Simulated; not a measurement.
Values are calculated unless marked as measured or tabulated.
Species: Ac2+. Configuration: [Rn] 7s1.

Code: a radial shooting solver on a logarithmic mesh with Libxc functionals. Model: scalar-relativistic Kohn-Sham, PBE, spin-polarised, spherical densities, finite nucleus; open shells are filled with parallel spins first (spin-orbit coupling, left out, can overturn this in heavy ions); Fermi nuclear charge, rms radius 5.6697 fm.

Energy parts (eV):
total: -699083.73
kinetic: 810625.92
electron-nucleus: -1758554.08
Hartree: 260932.91
exchange-correlation: -12088.48

Orbitals (lengths in bohr, moments of r in powers of bohr; r(max) is where P^2 peaks; r(90%) holds 90 % of the orbital's charge):
| orbital | occ. | eigenvalue (eV) | r(max) | <r> | r(90%) |
|---|---|---|---|---|---|
| 1s up | 1 | -107003.8 | 0.008618 | 0.01433 | 0.0264 |
| 1s down | 1 | -107003.8 | 0.008618 | 0.01433 | 0.0264 |
| 2s up | 1 | -19767.88 | 0.05080 | 0.06021 | 0.0939 |
| 2s down | 1 | -19767.87 | 0.05080 | 0.06021 | 0.0939 |
| 2p up | 3 | -16612.94 | 0.04303 | 0.05562 | 0.0909 |
| 2p down | 3 | -16612.93 | 0.04303 | 0.05562 | 0.0909 |
| 3s up | 1 | -4940.500 | 0.1435 | 0.1553 | 0.228 |
| 3s down | 1 | -4940.494 | 0.1435 | 0.1553 | 0.228 |
| 3p up | 3 | -4056.402 | 0.1455 | 0.1588 | 0.238 |
| 3p down | 3 | -4056.397 | 0.1455 | 0.1588 | 0.238 |
| 3d up | 5 | -3247.450 | 0.1188 | 0.1442 | 0.223 |
| 3d down | 5 | -3247.445 | 0.1188 | 0.1442 | 0.223 |
| 4s up | 1 | -1238.216 | 0.3204 | 0.3378 | 0.483 |
| 4s down | 1 | -1238.208 | 0.3204 | 0.3378 | 0.483 |
| 4p up | 3 | -948.8784 | 0.3409 | 0.3625 | 0.524 |
| 4p down | 3 | -948.8690 | 0.3409 | 0.3625 | 0.524 |
| 4d up | 5 | -643.5299 | 0.3445 | 0.3773 | 0.559 |
| 4d down | 5 | -643.5192 | 0.3445 | 0.3773 | 0.559 |
| 4f up | 7 | -315.0299 | 0.3020 | 0.3787 | 0.590 |
| 4f down | 7 | -315.0189 | 0.3020 | 0.3787 | 0.590 |
| 5s up | 1 | -276.6443 | 0.6741 | 0.7143 | 1.01 |
| 5s down | 1 | -276.6256 | 0.6741 | 0.7143 | 1.01 |
| 5p up | 3 | -189.3323 | 0.7485 | 0.8046 | 1.15 |
| 5p down | 3 | -189.3083 | 0.7485 | 0.8045 | 1.15 |
| 5d up | 5 | -94.3072 | 0.8567 | 0.9604 | 1.40 |
| 5d down | 5 | -94.2671 | 0.8566 | 0.9602 | 1.40 |
| 6s up | 1 | -54.5528 | 1.461 | 1.594 | 2.26 |
| 6s down | 1 | -54.4562 | 1.461 | 1.592 | 2.26 |
| 6p up | 3 | -33.9122 | 1.742 | 1.947 | 2.80 |
| 6p down | 3 | -33.7172 | 1.740 | 1.936 | 2.78 |
| 7s up | 1 | -14.9900 | 3.402 | 3.691 | 5.22 |
| 7s down | 0 | -14.1648 | 3.380 | 3.635 | 5.12 |

The highest occupied level is 7s up at -14.990 eV. Summed over all electrons, <r^2> = 67.79 bohr^2, which gives a Langevin (diamagnetic) susceptibility term of -53.7 x 10^-6 cm^3/mol. Spin moment in Bohr magnetons: 1.

The calculation behind this took 0.41 s of wall time on one thread (processor not recorded).
